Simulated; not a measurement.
Th+, 89 electrons, occupied as [Rn] 6d1 7s1 7p1 (not the ground configuration).

Calculated with a radial shooting solver on a logarithmic mesh with Libxc functionals: Dirac Kohn-Sham, exchange-only PBE, spin-unpolarised, spherical densities, finite nucleus; open shells fill j = l - 1/2 first; Fermi nuclear charge, rms radius 5.7848 fm.

Energy parts (Ry):
part                    energy
total              -53032.5811
kinetic             64142.6854
electron-nucleus  -136065.2300
Hartree             19796.9721
exchange             -907.0086

Orbitals (lengths in bohr, moments of r in powers of bohr):
| orbital | occ. | eigenvalue (Ry) | <1/r> | <r^4> | <r> | small-component weight |
|---|---|---|---|---|---|---|
| 1s1/2 | 2 | -8060.806 | 117.8 | 2.205e-07 | 0.01411 | 1.21e-01 |
| 2s1/2 | 2 | -1493.691 | 29.65 | 0.00003025 | 0.05847 | 2.84e-02 |
| 2p1/2 | 2 | -1440.639 | 29.63 | 0.00001738 | 0.04746 | 2.85e-02 |
| 2p3/2 | 4 | -1188.341 | 22.22 | 0.00003171 | 0.05741 | 2.43e-02 |
| 3s1/2 | 2 | -374.6637 | 10.82 | 0.001078 | 0.1521 | 9.71e-03 |
| 3p1/2 | 2 | -350.2631 | 10.73 | 0.0009164 | 0.1430 | 9.67e-03 |
| 3p3/2 | 4 | -292.4820 | 8.775 | 0.001421 | 0.1610 | 8.44e-03 |
| 3d3/2 | 4 | -253.0270 | 8.679 | 0.0009055 | 0.1390 | 8.33e-03 |
| 3d5/2 | 6 | -241.1662 | 8.275 | 0.001028 | 0.1443 | 8.02e-03 |
| 4s1/2 | 2 | -94.53434 | 4.631 | 0.02218 | 0.3317 | 3.49e-03 |
| 4p1/2 | 2 | -83.56211 | 4.524 | 0.02271 | 0.3303 | 3.39e-03 |
| 4p3/2 | 4 | -68.67005 | 3.850 | 0.03399 | 0.3664 | 2.92e-03 |
| 4d3/2 | 4 | -50.96817 | 3.667 | 0.03628 | 0.3643 | 2.71e-03 |
| 4d5/2 | 6 | -48.21303 | 3.526 | 0.04063 | 0.3753 | 2.59e-03 |
| 4f5/2 | 6 | -24.99329 | 3.248 | 0.04572 | 0.3677 | 2.25e-03 |
| 4f7/2 | 8 | -24.29095 | 3.195 | 0.04834 | 0.3732 | 2.20e-03 |
| 5s1/2 | 2 | -21.20418 | 2.035 | 0.4179 | 0.6984 | 1.09e-03 |
| 5p1/2 | 2 | -17.01831 | 1.924 | 0.5093 | 0.7288 | 9.99e-04 |
| 5p3/2 | 4 | -13.60520 | 1.677 | 0.7689 | 0.8079 | 8.41e-04 |
| 5d3/2 | 4 | -7.45758 | 1.452 | 1.365 | 0.9139 | 6.56e-04 |
| 5d5/2 | 6 | -6.95540 | 1.401 | 1.545 | 0.9423 | 6.21e-04 |
| 6s1/2 | 2 | -3.86801 | 0.8650 | 9.864 | 1.536 | 2.68e-04 |
| 6p1/2 | 2 | -2.65634 | 0.7679 | 15.84 | 1.712 | 2.16e-04 |
| 6p3/2 | 4 | -2.07265 | 0.6692 | 25.74 | 1.929 | 1.71e-04 |
| 7s1/2 | 1 | -0.71889 | 0.3375 | 361.8 | 3.750 | 4.71e-05 |
| 6d3/2 | 1 | -0.70388 | 0.4569 | 135.6 | 2.799 | 8.08e-05 |
| 6d5/2 | 0 | -0.65755 | 0.4374 | 160.5 | 2.917 | 7.44e-05 |
| 7p1/2 | 1 | -0.47362 | 0.2744 | 825.4 | 4.575 | 3.11e-05 |
| 7p3/2 | 0 | -0.40367 | 0.2420 | 1304 | 5.151 | 2.47e-05 |

The highest occupied level is 7p1/2 at -6.444 eV. The configuration is held as typed, so some empty levels lie below it. The electron density at the nucleus is 5.217e+06 e/bohr^3. The density falls to 0.001 e/bohr^3 at r = 5.30 bohr. Summed over all electrons, <r^2> = 97.30 bohr^2, which gives a Langevin (diamagnetic) susceptibility term of -77.1 x 10^-6 cm^3/mol.

Time and hardware: the calculation behind this took 0.23 s of wall time on one thread (processor not recorded).
